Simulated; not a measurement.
Si(OMe)2H2 (C₂H₈O₂Si), relaxed as a singlet with RKS PBE0-D4/def2-SVP, starting from the GFN2-xTB geometry. Force threshold 0.02 eV/Å.

Start:

| atom | x (Å) | y (Å) | z (Å) |
| --- | --- | --- | --- |
| Si1 | 0.331 | -0.048 | 0.279 |
| O2 | -0.486 | -1.148 | -0.568 |
| C3 | -0.300 | -2.523 | -0.518 |
| H4 | 0.729 | -2.790 | -0.769 |
| H5 | -0.976 | -2.984 | -1.239 |
| H6 | -0.520 | -2.910 | 0.480 |
| O7 | -0.404 | 1.284 | -0.253 |
| C8 | -0.129 | 2.585 | 0.148 |
| H9 | -0.325 | 2.715 | 1.215 |
| H10 | -0.773 | 3.259 | -0.419 |
| H11 | 0.916 | 2.842 | -0.042 |
| H12 | 1.764 | -0.054 | -0.042 |
| H13 | 0.173 | -0.229 | 1.728 |

| step | energy (eV) | largest force component (eV/Å) | SCF passes |
| --- | --- | --- | --- |
| 1 | -14159.8341 | 1.229 | 15 |
| 2 | -14159.9520 | 0.712 | 18 |
| 3 | -14159.9729 | 0.246 | 18 |
| 4 | -14159.9794 | 0.022 | 18 |
| 5 | -14159.9795 | 0.005 | 12 |
| 6 | -14159.9796 | 0.007 | 19 |
| 7 | -14159.9796 | 0.006 | 13 |
| 8 | -14159.9797 | 0.004 | 13 |
| 9 | -14159.9797 | 0.004 | 13 |
| 10 | -14159.9799 | 0.015 | 18 |
| 11 | -14159.9800 | 0.040 | 18 |
| 13 | -14159.9812 | 0.113 | 18 |
| 15 | -14159.9852 | 0.154 | 19 |
| 17 | -14160.0039 | 0.070 | 18 |
| 19 | -14160.0099 | 0.072 | 17 |
| 21 | -14160.0227 | 0.225 | 17 |
| 23 | -14160.0430 | 0.385 | 17 |
| 25 | -14160.0863 | 0.370 | 19 |
| 27 | -14160.1147 | 0.077 | 17 |
| 29 | -14160.1311 | 0.104 | 18 |
| 31 | -14160.1390 | 0.023 | 18 |
| 33 | -14160.1428 | 0.048 | 19 |
| 35 | -14160.1439 | 0.043 | 18 |
| 37 | -14160.1444 | 0.013 | 18 |

Force components are those of the run's own axes.

End:

```csv
atom,x (Å),y (Å),z (Å)
Si1,0.861,-0.133,0.809
O2,-0.334,-1.252,0.547
C3,-0.472,-2.005,-0.627
H4,0.480,-2.477,-0.934
H5,-0.832,-1.389,-1.470
H6,-1.206,-2.807,-0.451
O7,0.726,1.191,-0.178
C8,-0.315,2.127,-0.113
H9,-0.497,2.477,0.920
H10,-1.262,1.715,-0.504
H11,-0.045,3.003,-0.724
H12,2.195,-0.710,0.489
H13,0.703,0.261,2.235
```

By distances, no bond broke or formed. The bond that changes most is Si1–O2, from 1.61 to 1.66 Å (atoms count from 1).

The force fell under the threshold at step 5, but the optimiser went on and released 0.165 eV more. No frequencies were taken in this run, so the end may be a saddle point.

Run time 4.7 min (4 threads of Intel Xeon on a shared host).
